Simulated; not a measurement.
All-electron atom: the plutonium ion Pu26+ in [Xe] 4f14. Calculated with a radial shooting solver on a logarithmic mesh with Libxc functionals: scalar-relativistic Kohn-Sham, SCAN, spin-polarised, spherical densities, finite nucleus; meta-GGA in the generalised Kohn-Sham scheme; Fermi nuclear charge, rms radius 5.8948 fm. Some entries of the table are withheld. Estimate them.

orbital,occ.,eigenvalue (hartree),<r> (bohr),<1/r> (bohr^-1)
1s,2,-4519.704,(1),127.4
2s,2,-873.7498,0.05546,(2)
2p,6,-725.0628,0.05198,24.84
3s,2,-240.9044,0.1430,11.09
3p,6,-199.6513,0.1477,(3)
3d,10,-164.9268,(4),8.890
4s,2,-79.96679,0.3077,(5)
4p,6,-66.36319,0.3312,4.271
4d,10,-53.02983,0.3419,3.870
4f,14,-39.15872,(6),3.545
5s,2,-34.69957,0.6074,2.330
5p,6,-29.97764,0.6618,2.080

Answer. 
(1) 1s <r> (bohr): 0.01322
(2) 2s <1/r> (bohr^-1): 30.09
(3) 3p <1/r> (bohr^-1): 9.615
(4) 3d <r> (bohr): 0.1345
(5) 4s <1/r> (bohr^-1): 4.862
(6) 4f <r> (bohr): 0.3326

Timing: the calculation behind this took 0.27 s of wall time on one thread (processor not recorded).
